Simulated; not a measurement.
Energy difference R1 → P1, each structure at its B3LYP-D3(BJ)/def2-TZVP stationary point, reached from a drawn start; harmonic modes at that level show minima.
P1, ClH9O4 (SMILES O.O.O.[Cl-].[OH3+]) (charge 0, multiplicity 1):
```json
[
 {"atom": "O", "x (Å)": "0.0068", "y (Å)": "0.0147", "z (Å)": "-1.4486"},
 {"atom": "H", "x (Å)": "0.9592", "y (Å)": "0.0420", "z (Å)": "-1.0411"},
 {"atom": "H", "x (Å)": "-0.4685", "y (Å)": "0.8289", "z (Å)": "-1.0314"},
 {"atom": "H", "x (Å)": "-0.4260", "y (Å)": "-0.7995", "z (Å)": "-0.9944"},
 {"atom": "O", "x (Å)": "2.1437", "y (Å)": "0.1415", "z (Å)": "-0.0988"},
 {"atom": "H", "x (Å)": "1.6691", "y (Å)": "0.1558", "z (Å)": "0.7763"},
 {"atom": "H", "x (Å)": "2.7913", "y (Å)": "-0.5700", "z (Å)": "-0.0544"},
 {"atom": "O", "x (Å)": "-0.9708", "y (Å)": "1.9006", "z (Å)": "-0.0658"},
 {"atom": "H", "x (Å)": "-1.8878", "y (Å)": "2.1838", "z (Å)": "0.0042"},
 {"atom": "H", "x (Å)": "-0.7169", "y (Å)": "1.4865", "z (Å)": "0.8041"},
 {"atom": "O", "x (Å)": "-0.8342", "y (Å)": "-1.8706", "z (Å)": "0.0308"},
 {"atom": "H", "x (Å)": "-1.7240", "y (Å)": "-2.2253", "z (Å)": "0.1224"},
 {"atom": "H", "x (Å)": "-0.6163", "y (Å)": "-1.3847", "z (Å)": "0.8750"},
 {"atom": "Cl", "x (Å)": "0.0743", "y (Å)": "0.0964", "z (Å)": "2.1215"}
]
```
R1, ClH9O4 (SMILES Cl.O.O.O.O) (charge 0, multiplicity 1):
| atom | x (Å) | y (Å) | z (Å) |
|---|---|---|---|
| O | 1.0225 | 1.2309 | -0.4640 |
| H | 0.0307 | 1.3377 | -0.4257 |
| H | 1.3694 | 1.8900 | -1.0732 |
| O | -1.6167 | 1.2120 | -0.3304 |
| H | -1.7808 | 0.2358 | -0.3144 |
| H | -2.0437 | 1.5703 | 0.4541 |
| O | -1.6989 | -1.4726 | -0.2002 |
| H | -0.7311 | -1.6584 | -0.1687 |
| H | -2.0665 | -2.0406 | -0.8838 |
| O | 1.0249 | -1.5935 | -0.1979 |
| H | 1.1910 | -0.6799 | -0.4932 |
| H | 1.4419 | -1.6414 | 0.6715 |
| H | 1.7031 | 1.0245 | 1.1348 |
| Cl | 2.1543 | 0.5854 | 2.2914 |

P less R. No zero-point or thermal terms. One arrangement of each flexible species, with no search for the lowest. No counterpoise correction.

Correlated levels freeze the cores.

The values were computed with an electronic-structure code (Gaussian orbitals). All values are computed, each at the level named.

Total energies in hartree:

```
structure  PBE/def2-TZVPPD  PBE0/def2-TZVPPD  CCSD(T)/aug-cc-pV(D+d)Z
---------  ---------------  ----------------  -----------------------
P1             -766.228353       -766.261268              -765.430051
R1             -766.220592       -766.254634              -765.431510
```

Task: Work out the reaction energy at each level in kcal/mol (1 hartree = 627.50947 kcal/mol), and say how far PBE/def2-TZVPPD lies from CCSD(T)/aug-cc-pV(D+d)Z.

Result: 
- PBE/def2-TZVPPD: (-766.228353) − (-766.220592) = -0.007761 hartree = -4.87 kcal/mol
- PBE0/def2-TZVPPD: (-766.261268) − (-766.254634) = -0.006634 hartree = -4.16 kcal/mol
- CCSD(T)/aug-cc-pV(D+d)Z: (-765.430051) − (-765.431510) = 0.001459 hartree = 0.92 kcal/mol
PBE/def2-TZVPPD less CCSD(T)/aug-cc-pV(D+d)Z: -5.79 kcal/mol, and the two differ in sign. CCSD(T)/aug-cc-pV(D+d)Z is the level counted from, the highest shown, and no exact or measured value.

The program is a first-principles code.
